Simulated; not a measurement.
Computed with an electronic-structure code on PBE0-D4/def2-TZVP structures; ΔE is electronic, products minus reactants. CBS: MP2 limit from def2 TZ/QZ plus the TZ coupled-cluster correction, frozen cores. DFT in def2-TZVPP. B3LYP here is the variant with VWN-RPA as its local correlation; programs differ in this. For Ge outer-core shells are correlated without core-valence functions, which leaves a few kJ/mol of doubt a bond. Scalar relativity is left out up to krypton. Each species was taken in one conformer, which may not be the lowest.

Reaction (redistribution): `O[SiH](Cl)O[SiH2]Cl` + `Cl[CH2][GeH3]` → `ClC[SiH2]Cl` + `O[SiH](Cl)[O][GeH3]`

(1) Is it downhill or uphill in electronic energy at CCSD(T)/CBS, and by how much? (Estimate.)

(2) What do these levels give: B2PLYP, r2SCAN, B3LYP, CCSD/def2-TZVPP, SCS-MP2/def2-QZVPP, MP2/CBS(def2)? (Best estimate.)

Largest T1 diagnostic among the species: 0.011.

## Answers

(1) The calculation gave: Uphill: ΔE = +15.5 kcal/mol.

(2) Computed: B2PLYP 14.5, r2SCAN 14.6, B3LYP 14.2, CCSD/def2-TZVPP 14.9, SCS-MP2/def2-QZVPP 14.9, MP2/CBS(def2) 15.9 kcal/mol.

The D4 term adds +0.8 kcal/mol with B3LYP and +0.5 kcal/mol with PBE0; it sums over pairs of atoms, weighted by their polarisabilities, and B3LYP, whose exchange is more repulsive, gets the larger term.

Wall-clock times of runs on species here (8 to 10 atoms): PBE0-D4/def2-TZVPP single point (4 runs), 1.6 to 7.5 s each on 2 to 4 threads, plus one NVIDIA H100 GPU for one of the runs; PBE0-D4/def2-TZVP vibrational analysis (2 runs), 99 s to 4 min each on 2 threads. They ran on various AMD EPYC, Arm Neoverse and Intel Xeon processors. The hosts and some GPUs were shared, so the times are rough. The program was a development build.
